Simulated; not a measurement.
A set of 12 reactions (substitution), with CCSD(T)/CBS values in kJ/mol:

| reaction | ΔE |
| --- | --- |
| `[CH3][GeH]([F])[InH2]` + `COCO` → `COCOC` + `[F][GeH2][InH2]` | 81.7 |
| `C=C(O)C(=N)O` + CH₃OH → `C=C(O)OC` + `N=CO` | 15.8 |
| `CCNCO` + `[NH2][GeH2][F]` → `C[NH][GeH2][F]` + `CNCO` | 45.3 |
| `C/C=C1\CS1` + H–F → `F/C=C1\CS1` + CH₄ | 57.8 |
| `COCC(=N)Cl` + `N[SiH](O)O` → `CO[SiH](N)O` + `N=C(Cl)CO` | 3.7 |
| `F/C(Cl)=C(/F)Br` + HI → `F/C(Br)=C(/F)I` + HCl | -17.9 |
| `FC(Cl)CI` + CH₃OH → `COCI` + `FCCl` | 40.9 |
| `C[O][AlH][N](C)C` + `[CH2]1[NH][SnH2]1` → `C[N]1[CH2][SnH2]1` + `C[N](C)[AlH][OH]` | -44.3 |
| `O=C(O)c1ccc2ccccc2c1` + HI → `Ic1ccc2ccccc2c1` + `O=CO` | 40.9 |
| `[Li][O]C(C)(C)C` + `[CH3][Cd][OH]` → `[CH3][Cd][O]C(C)(C)C` + `[Li][OH]` | 3.7 |
| `[OH][Al]([Cl])[CH2][SiH3]` + `OB(O)O` → `OB(O)OC[SiH3]` + `[OH][AlH][Cl]` | 145.8 |
| `C[SiH](C)[AlH][OH]` + `[OH][Y]([OH])[OH]` → `C[O][Y]([OH])[OH]` + `C[SiH2][AlH][OH]` | 91.6 |

Isolated molecules relaxed with PBE0-D4/def2-TZVP; ΔE leaves out vibrations. CBS: MP2 limit from def2 TZ/QZ plus the TZ coupled-cluster correction, frozen cores. This one scheme is used for every species. Double bonds are as drawn, so ΔE can hold a change between cis and trans. DFT in def2-TZVPP. B3LYP here is the variant with VWN-RPA as its local correlation; programs differ in this. Elements past krypton have def2 core potentials. For Br, Cd, Ge, I, In, Li, Sn, Y outer-core shells are correlated without core-valence functions, which leaves a few kJ/mol of doubt a bond. Scalar relativity is left out up to krypton. One conformer a species, not always the lowest.

(1) Give the mean, mean absolute and largest difference (level minus CCSD(T)/CBS, kJ/mol) for: PBE0-D4, ωB97X-V, ωB97M-V, B2PLYP, r2SCAN, B3LYP, MP2/def2-TZVPP, CCSD/def2-TZVPP, CCSD(T)/def2-TZVPP, MP2/def2-QZVPP, SCS-MP2/def2-QZVPP, HF/CBS(def2), MP2/CBS(def2), CCSD/CBS(def2). (An estimate is asked.)

The largest T1 diagnostic in the set is 0.016, for `[CH2]1[NH][SnH2]1` (customary mark 0.02).

CCSD(T)/CBS is a level of theory with its own doubt, and the functionals carry their triple-zeta basis error, so these figures describe this set and don't rank the functionals.

Answers

(1) The calculation gave: 
```csv
level,mean,mean absolute,largest
PBE0-D4,-1.2,5.5,-10.5
ωB97X-V,-3.2,7.5,-17.6
ωB97M-V,-1.5,5.2,-15.4
B2PLYP,-3.1,6.0,-14.5
r2SCAN,-2.0,7.1,-19.7
B3LYP,-4.8,10.6,-24.6
MP2/def2-TZVPP,0.6,3.4,-9.2
CCSD/def2-TZVPP,-1.0,3.5,-6.7
CCSD(T)/def2-TZVPP,-1.2,2.5,-5.8
MP2/def2-QZVPP,1.2,4.5,-11.0
SCS-MP2/def2-QZVPP,-1.3,1.7,-9.0
HF/CBS(def2),-4.6,13.0,-20.2
MP2/CBS(def2),1.8,5.6,-11.8
CCSD/CBS(def2),0.2,1.2,3.2
```

Wall-clock times of runs on species here (2 to 21 atoms): PBE0-D4/def2-TZVPP single point (46 runs), 0.15 to 13 s each on 2 to 5 threads, plus one NVIDIA H100 GPU for 5 of the runs; wB97M-V/def2-TZVPP single point (46 runs), 0.55 to 24 s each on 2 to 5 threads, plus one NVIDIA H100 GPU for 5 of the runs; MP2/def2-QZVPP single point (32 runs), 3 to 41 s each on 2 to 5 threads, plus one NVIDIA H100 GPU for 5 of the runs; PBE0-D4/def2-TZVP vibrational analysis (39 runs), 1.2 s to 3.9 min each on 2 to 4 threads, plus one NVIDIA H100 GPU for one of the runs. They ran on various AMD EPYC, Arm Neoverse and Intel Xeon processors (where recorded). Some hosts and some GPUs were shared, and the program was a development build.
